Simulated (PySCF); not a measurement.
Species: C₃H₁₃GeNSi.
Numbering: `[CH3:1][CH2:2][CH2:3][N:4]([SiH3:5])[GeH3:6]` (hydrogens: H7, H8, H9 on C1; H10, H11 on C2; H12, H13 on C3; H14, H15, H16 on Si5; H17, H18, H19 on Ge6)

Torsions of this conformer, `[CH3:1][CH2:2][CH2:3][N:4]([SiH3:5])[GeH3:6]`: C1–C2–C3–N4 -179°, C2–C3–N4–Si5 92°.

The closed-shell ground state was solved at several levels (PySCF, density fitting, gas phase). One conformer (not necessarily the lowest) at the PBE0-D3(BJ)/def2-SVP geometry, without solvent, vibrations or thermal averaging. Relativistic effects, spin–orbit coupling among them, are left out although an element past zinc is present.

| level | basis functions | HOMO (eV) | LUMO (eV) | gap (eV) | dipole (D) |
| --- | --- | --- | --- | --- | --- |
| B3LYP/pcSseg-1 | 198 | -6.51 | 0.19 | 6.70 | 0.89 |
| PBE0/pcSseg-1 | 198 | -6.75 | 0.35 | 7.10 | 0.91 |

**Question.** Estimate the row for CAM-B3LYP/def2-SVPD, a basis of 246 functions; the other rows only guide the guess.

**Answer.** HOMO -8.07 eV, LUMO 0.92 eV, gap 8.99 eV, dipole 0.91 D.

**Question.** Over all these levels, which gives the widest orbital gap and which the narrowest?

**Answer.** CAM-B3LYP/def2-SVPD (range-separated hybrid) has the widest, 8.99 eV, and B3LYP/pcSseg-1 (global hybrid, 20 % exact exchange) the narrowest, 6.70 eV. Functional and basis both differ between the two, so the spread mixes both effects.

**Question.** How far do the dipole and the HOMO energy spread over the levels?

**Answer.** The dipole runs from 0.89 to 0.91 D (mean 0.91 D) and the HOMO from -8.07 to -6.51 eV.

Wall-clock times with 19 atoms in the input: B3LYP/pcSseg-1 NMR shielding, 28 s; PBE0/pcSseg-1 NMR shielding, 32 s; TDDFT CAM-B3LYP/def2-SVPD, 2 min. They ran on one thread of Arm Neoverse V1. Each time covers all that its run computed. The hosts were shared with other jobs, which can slow a run.
